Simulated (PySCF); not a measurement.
C3H6O, triplet, geometry from GFN2-xTB (a higher spin typed on purpose: for a closed-shell molecule this is an excited state), atoms displaced at random by about 0.03 Å a coordinate.

The PySCF input:
```python
from pyscf import gto, scf, dft

mol = gto.Mole()
mol.atom = '''
    C    -1.24339244    0.00508114   -0.71315003
    C     0.00762934    0.22164803    0.27525167
    C     1.22770287    0.21644477   -0.57933584
    O    -0.03372966   -0.39648198    1.36605326
    H    -1.20906356   -0.97271931   -1.19621629
    H    -1.19034278    0.76034516   -1.48033476
    H    -2.12512216    0.12373986   -0.06586633
    H     2.11220003    0.47232605    0.15208298
    H     1.40382884   -0.75290836   -0.99643406
    H     1.23703064    0.98552367   -1.33767565
'''
mol.basis = '6-31g'
mol.spin = 2
mol.verbose = 4
mol.build()

mf = dft.UKS(mol)
mf.xc = 'pbe'
mf.kernel()
g = mf.nuc_grad_method()
grad = g.kernel()
```

Q: What does this run give for the Mulliken (on the basis functions themselves) charges in atom order, HOMO energy, total energy?

A: 
```yaml
Mulliken (on the basis functions themselves) charges in atom order: C1 -0.47, C2 0.17, C3 -0.48, O4 -0.27, H5 0.16, H6 0.18, H7 0.19, H8 0.17, H9 0.16, H10 0.18
HOMO energy: -2.67 eV
total_energy: -192.7221 Eh
```

These values belong to the state on which the SCF converged, which isn't shown to be the lowest.
